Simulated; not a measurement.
Reactions of C3H10Si2 (`[SiH3]CC1C[SiH2]1`).

Gas-phase electronic energies from the program, PBE0-D4/def2-TZVP geometries. CCSD(T)/CBS adds triple-zeta CCSD(T) − MP2 to the extrapolated MP2 energy (def2 sets, frozen cores). This one scheme is used for every species. Functionals use def2-TZVPP. Elements past krypton have def2 core potentials. For Ge, Te outer-core shells are correlated without core-valence functions, which leaves a few kJ/mol of doubt a bond. Scalar relativity is left out up to krypton. One conformer a species, not always the lowest.

```csv
reaction,CCSD(T)/CBS(def2) (kJ/mol)
`[SiH3]CC1C[SiH2]1` + `C=[CH][AlH][CH3]` → `C=[CH][Al]([CH3])[SiH3]` + `CC1C[SiH2]1`,-16
`[SiH3]CC1C[SiH2]1` + H₂S → `SC1C[SiH2]1` + `C[SiH3]`,-1
`[SiH3]CC1C[SiH2]1` + `NC(O)O` → `NC(O)O[SiH3]` + `CC1C[SiH2]1`,-89
`[SiH3]CC1C[SiH2]1` + `OB(O)O` → `OB(O)OC[SiH3]` + `C1C[SiH2]1`,81
`[SiH3]CC1C[SiH2]1` + `[CH]1=[CH][GeH2]1` → `[SiH3][C]1=[CH][GeH2]1` + `CC1C[SiH2]1`,?
`[SiH3]CC1C[SiH2]1` + H₂S → `[SiH3]CS` + `C1C[SiH2]1`,12
`[SiH3]CC1C[SiH2]1` + `OC[TeH]` → `[SiH3]OC[TeH]` + `CC1C[SiH2]1`,?
`[SiH3]CC1C[SiH2]1` + `O[SiH2][NH][AlH2]` → `[AlH2][NH][SiH2]O[SiH3]` + `CC1C[SiH2]1`,-113
`[SiH3]CC1C[SiH2]1` + `[NH2][AlH2]` → `[AlH2][NH][SiH3]` + `CC1C[SiH2]1`,?
```

Question: Fill in the missing values. (Estimate.)

Answer: the program gave: `[SiH3]CC1C[SiH2]1` + `[CH]1=[CH][GeH2]1` → `[SiH3][C]1=[CH][GeH2]1` + `CC1C[SiH2]1`: -32.3 kJ/mol; `[SiH3]CC1C[SiH2]1` + `OC[TeH]` → `[SiH3]OC[TeH]` + `CC1C[SiH2]1`: -92.5 kJ/mol; `[SiH3]CC1C[SiH2]1` + `[NH2][AlH2]` → `[AlH2][NH][SiH3]` + `CC1C[SiH2]1`: -59.5 kJ/mol.

Largest T1 diagnostic: 0.013, for `[SiH3][C]1=[CH][GeH2]1`.

Wall-clock times of runs on species here (3 to 15 atoms): PBE0-D4/def2-TZVPP single point (21 runs), 0.25 to 6 s each on 2 to 4 threads, plus one NVIDIA H100 GPU for one of the runs; PBE0-D4/def2-TZVP vibrational analysis (15 runs), 2.9 s to 6 min each on 2 to 4 threads. They ran on various AMD EPYC, Arm Neoverse and Intel Xeon processors (where recorded). Some hosts and some GPUs were shared, and the program was a development build.
